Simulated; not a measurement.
trans-MnH(PMe3)(CO)4 (C₇H₁₀MnO₄P), relaxed as a quintet with UKS PBE-D4/def2-SVP, starting from the PBE-D4/def2-SVP geometry of the neutral singlet. Force threshold 0.03 eV/Å.

The name describes the singlet; other states may take another shape. At PBE-D4/def2-SVP a singlet of charge 0 lies 4.65 eV below the quintet, each at its own geometry.

Start:

```xyz
23

Mn   -0.231    1.572   -0.241
H    -0.466    3.088   -0.539
P     0.099   -0.640    0.130
C    -1.310   -1.723   -0.367
C     1.513   -1.374   -0.801
C     0.434   -1.203    1.854
H    -1.085   -2.795   -0.194
H    -1.530   -1.562   -1.440
H    -2.208   -1.436    0.215
H     1.359   -1.205   -1.885
H     2.447   -0.861   -0.502
H     1.610   -2.462   -0.610
H     1.344   -0.703    2.237
H    -0.413   -0.919    2.508
H     0.575   -2.302    1.893
C     0.015    1.898    1.533
O     0.176    2.081    2.671
C    -0.457    1.130   -1.990
O    -0.595    0.809   -3.101
C     1.435    2.190   -0.590
O     2.467    2.672   -0.825
C    -2.020    1.765   -0.034
O    -3.158    1.979    0.079
```

Problem. Estimate the energy that the relaxation releases and the steps that it takes.

Solution. 2.95 eV, in 20 steps; 2.1 min on 6 threads of Intel Xeon on a shared host. No frequencies were taken in this run, so the end may be a saddle point.

Problem. Does the start keep its bonding and symmetry?

Solution. By distances, no bond broke or formed. The bond that changes most is Mn1–P3, from 2.27 to 2.62 Å (atoms count from 1). Point group Cs at the start, Cs at the end, both within 0.05 Å.

Problem. Predict the relaxed structure.

Solution. 
| atom | x (Å) | y (Å) | z (Å) |
| --- | --- | --- | --- |
| Mn1 | -0.265 | 1.706 | -0.325 |
| H2 | -0.435 | 3.301 | -0.220 |
| P3 | 0.137 | -0.831 | 0.208 |
| C4 | -1.294 | -1.872 | -0.304 |
| C5 | 1.538 | -1.527 | -0.766 |
| C6 | 0.487 | -1.390 | 1.931 |
| H7 | -1.090 | -2.956 | -0.185 |
| H8 | -1.524 | -1.654 | -1.366 |
| H9 | -2.179 | -1.594 | 0.300 |
| H10 | 1.368 | -1.299 | -1.838 |
| H11 | 2.478 | -1.028 | -0.457 |
| H12 | 1.640 | -2.623 | -0.633 |
| H13 | 1.399 | -0.880 | 2.299 |
| H14 | -0.356 | -1.093 | 2.586 |
| H15 | 0.631 | -2.488 | 1.997 |
| C16 | -0.032 | 2.188 | 1.579 |
| O17 | 0.048 | 2.799 | 2.561 |
| C18 | -0.510 | 1.221 | -2.309 |
| O19 | -0.729 | 1.703 | -3.348 |
| C20 | 1.706 | 2.028 | -0.681 |
| O21 | 2.586 | 2.743 | -0.932 |
| C22 | -2.274 | 1.528 | -0.069 |
| O23 | -3.327 | 2.018 | -0.028 |
Bond lengths: 4 × C–O 1.16 to 1.17 Å; 4 × C–Mn 1.98 to 2.06 Å; 3 × C–P 1.84 Å; 1 × Mn–P 2.62 Å; 9 × C–H 1.11 Å; 1 × H–Mn 1.61 Å.
